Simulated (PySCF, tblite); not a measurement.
Isomers of C6H13FOSi. Method: GFN2-xTB as coded in tblite; computed harmonic values from a numerical Hessian at the method's own geometry, unscaled. This tight-binding method is rough: wavenumbers can miss measured ones by several per cent, in bad cases by 10 to 20. Modes of hydrogen on silicon can be 10 to 20 % off. One conformer each.

Electronic energies: PBE0/pcSseg-1 single points on the GFN2-xTB geometries (PySCF, gas phase).

```
                       SMILES  electronic energy, lowest = 0 (kJ/mol)
          C[SiH2]OC/C(C)=C\CF                                   272.1
      C[Si]1(C)C[C@@H](CF)CO1                                   114.2
     CC(C)[C@@H]1CCO[Si@@H]1F                                     0.0
CO[Si@@H]1CC[C@@H]1[C@@H](C)F                                   245.7
          CC/C(=C/[SiH2]CF)OC                                   392.5
```

Question: How do GFN2-xTB zero-point energies change the relative energies?

Answer: 
```csv
SMILES,ZPE (kJ/mol),of it from modes above 1550 cm⁻¹,electronic (kJ/mol),"with ZPE, lowest = 0 (kJ/mol)",lowest mode (cm⁻¹),rings
CC(C)[C@@H]1CCO[Si@@H]1F,479.7,229.3,0.0,0.0,63,1
C[Si]1(C)C[C@@H](CF)CO1,476.2,233.5,114.2,110.8,46,1
CO[Si@@H]1CC[C@@H]1[C@@H](C)F,471.6,228.8,245.7,237.6,49,1
C[SiH2]OC/C(C)=C\CF,456.9,234.2,272.1,249.4,4i,0
CC/C(=C/[SiH2]CF)OC,456.8,233.5,392.5,369.6,27,0
```

The zero-point energies span 22.9 kJ/mol, from `CC/C(=C/[SiH2]CF)OC` to `CC(C)[C@@H]1CCO[Si@@H]1F`. Slightly imaginary modes are left out of the zero-point energy: `C[SiH2]OC/C(C)=C\CF` 4.1i cm⁻¹. The order is unchanged.

Question: And how do the electronic energies of GFN2-xTB itself compare?

Answer: `CC(C)[C@@H]1CCO[Si@@H]1F` 0.0; `C[Si]1(C)C[C@@H](CF)CO1` 221.1; `CO[Si@@H]1CC[C@@H]1[C@@H](C)F` 250.4; `C[SiH2]OC/C(C)=C\CF` 258.7; `CC/C(=C/[SiH2]CF)OC` 417.3 kJ/mol, lowest = 0. Against the energies above, taken from the same isomer `CC(C)[C@@H]1CCO[Si@@H]1F`, the largest difference is 106.9 kJ/mol.

Question: What do entropy and thermal enthalpy add at 298.15 K and 1 bar (rigid rotor, harmonic oscillator, one conformer each)?

Answer: 
```json
{"SMILES": "CC(C)[C@@H]1CCO[Si@@H]1F", "point group": "C1", "symmetry number": "1", "S (J/(mol K))": "421.7", "H − H(0) (kJ/mol)": "30.66", "ZPE + H − H(0) − TS (kJ/mol)": "384.6"}
{"SMILES": "C[Si]1(C)C[C@@H](CF)CO1", "point group": "C1", "symmetry number": "1", "S (J/(mol K))": "447.7", "H − H(0) (kJ/mol)": "33.28", "ZPE + H − H(0) − TS (kJ/mol)": "376.0"}
{"SMILES": "CO[Si@@H]1CC[C@@H]1[C@@H](C)F", "point group": "C1", "symmetry number": "1", "S (J/(mol K))": "444.1", "H − H(0) (kJ/mol)": "33.00", "ZPE + H − H(0) − TS (kJ/mol)": "372.2"}
{"SMILES": "CC/C(=C/[SiH2]CF)OC", "point group": "C1", "symmetry number": "1", "S (J/(mol K))": "480.3", "H − H(0) (kJ/mol)": "35.97", "ZPE + H − H(0) − TS (kJ/mol)": "349.6"}
```

Not tabulated: `C[SiH2]OC/C(C)=C\CF` (lowest mode only 4i cm⁻¹).

Wall times with 22 atoms in the input: PBE0/pcSseg-1 NMR shielding in PySCF (5 runs), 78 s to 1.9 min each. They ran on one thread of Arm Neoverse N1 or Arm Neoverse V1. The hosts were shared, so the times are rough.
